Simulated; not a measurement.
The numbers below are computed, except where a source is named.
Cf XXXV, 64 electrons, occupied as [Kr] 4d10 4f13.5 5s2 5p2 5d0.5 (fractional occupations, a model configuration).

Code: a radial shooting solver on a logarithmic mesh with Libxc functionals. Model: Dirac Kohn-Sham, BLYP, spin-unpolarised, spherical densities, point nucleus; open shells fill j = l - 1/2 first.

Energy parts (eV):
part                       energy
total                  -886196.69
kinetic                1136177.51
electron-nucleus      -2263093.27
Hartree                 254266.77
exchange-correlation    -13547.70

Orbitals (lengths in bohr, moments of r in powers of bohr; <r^-3> diverges for s and p1/2):
| orbital | occ. | eigenvalue (eV) | <r> | <r^-3> | <1/r> | <r^2> |
|---|---|---|---|---|---|---|
| 1s1/2 | 2 | -136557.6 | 0.01237 | - | 139.0 | 0.0002170 |
| 2s1/2 | 2 | -27008.13 | 0.05105 | - | 35.64 | 0.003163 |
| 2p1/2 | 2 | -26121.58 | 0.04097 | - | 35.46 | 0.002149 |
| 2p3/2 | 4 | -20844.04 | 0.05207 | 44600 | 24.54 | 0.003307 |
| 3s1/2 | 2 | -7733.545 | 0.1332 | - | 12.86 | 0.02048 |
| 3p1/2 | 2 | -7333.941 | 0.1247 | - | 12.73 | 0.01828 |
| 3p3/2 | 4 | -6093.217 | 0.1445 | 11420 | 9.831 | 0.02429 |
| 3d3/2 | 4 | -5483.454 | 0.1240 | 2048 | 9.735 | 0.01805 |
| 3d5/2 | 6 | -5241.279 | 0.1297 | 1515 | 9.193 | 0.01962 |
| 4s1/2 | 2 | -2781.857 | 0.2857 | - | 5.568 | 0.09225 |
| 4p1/2 | 2 | -2598.703 | 0.2827 | - | 5.451 | 0.09107 |
| 4p3/2 | 4 | -2256.357 | 0.3191 | 3219 | 4.461 | 0.1155 |
| 4d3/2 | 4 | -1972.068 | 0.3117 | 554.2 | 4.300 | 0.1117 |
| 4d5/2 | 6 | -1909.595 | 0.3219 | 399.2 | 4.112 | 0.1188 |
| 4f5/2 | 6 | -1537.373 | 0.3016 | 104.7 | 3.892 | 0.1049 |
| 4f7/2 | 7.5 | -1519.681 | 0.3063 | 97.28 | 3.822 | 0.1080 |
| 5s1/2 | 2 | -1331.167 | 0.5454 | - | 2.742 | 0.3317 |
| 5p1/2 | 2 | -1250.970 | 0.5544 | - | 2.658 | 0.3439 |
| 5p3/2 | 0 | -1139.350 | 0.6078 | 1088 | 2.309 | 0.4130 |
| 5d3/2 | 0.5 | -1016.057 | 0.6266 | 182.2 | 2.186 | 0.4420 |
| 5d5/2 | 0 | -995.5625 | 0.6406 | 132.7 | 2.121 | 0.4618 |
| 6s1/2 | 0 | -792.3128 | 0.9055 | - | 1.621 | 0.9113 |
| 6p1/2 | 0 | -753.2728 | 0.9270 | - | 1.574 | 0.9574 |
| 6p3/2 | 0 | -703.3602 | 0.9952 | 495.6 | 1.414 | 1.102 |

The highest occupied level is 5d3/2 at -1016.1 eV. The configuration is held as typed, so some empty levels lie below it. Summed over all electrons, <r^2> = 5.389 bohr^2, which gives a Langevin (diamagnetic) susceptibility term of -4.27 x 10^-6 cm^3/mol.

Run time: the run behind this took 0.17 s on one thread (processor not recorded).
